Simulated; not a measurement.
Fr57+, configuration [Ar] 3d10 4s2 (the NIST ground configuration).

All-electron calculation, scalar-relativistic Kohn-Sham, exchange-only LDA, spin-polarised, spherical densities, point nucleus. Program: a radial shooting solver on a logarithmic mesh with Libxc functionals.

Energy parts (Ry):
total: -43202.9459
kinetic: 50502.9339
electron-nucleus: -100303.0069
Hartree: 7159.0732
exchange: -561.9461

Orbitals (lengths in bohr, moments of r in powers of bohr; r(max) is where P^2 peaks; r(90%) holds 90 % of the orbital's charge):
[
 {"orbital": "1s", "occ.": "2", "eigenvalue (Ry)": "-7695.895", "r(90%)": "0.0272", "<r^2>": "0.0003053", "r(max)": "0.008949"},
 {"orbital": "2s", "occ.": "2", "eigenvalue (Ry)": "-1605.509", "r(90%)": "0.0967", "<r^2>": "0.004579", "r(max)": "0.05247"},
 {"orbital": "2p", "occ.": "6", "eigenvalue (Ry)": "-1395.156", "r(90%)": "0.0932", "<r^2>": "0.003983", "r(max)": "0.04420"},
 {"orbital": "3s", "occ.": "2", "eigenvalue (Ry)": "-566.2175", "r(90%)": "0.231", "<r^2>": "0.02838", "r(max)": "0.1468"},
 {"orbital": "3p", "occ.": "6", "eigenvalue (Ry)": "-506.3482", "r(90%)": "0.238", "<r^2>": "0.02948", "r(max)": "0.1478"},
 {"orbital": "3d", "occ.": "10", "eigenvalue (Ry)": "-452.6301", "r(90%)": "0.221", "<r^2>": "0.02405", "r(max)": "0.1198"},
 {"orbital": "4s", "occ.": "2", "eigenvalue (Ry)": "-280.3100", "r(90%)": "0.438", "<r^2>": "0.1080", "r(max)": "0.3078"}
]

The highest occupied level is 4s at -3813.8 eV. The density falls to 0.001 e/bohr^3 at r = 0.75 bohr. Summed over all electrons, <r^2> = 0.7239 bohr^2, which gives a Langevin (diamagnetic) susceptibility term of -0.573 x 10^-6 cm^3/mol.

The run behind this took 0.17 s of wall time on one thread (processor not recorded).
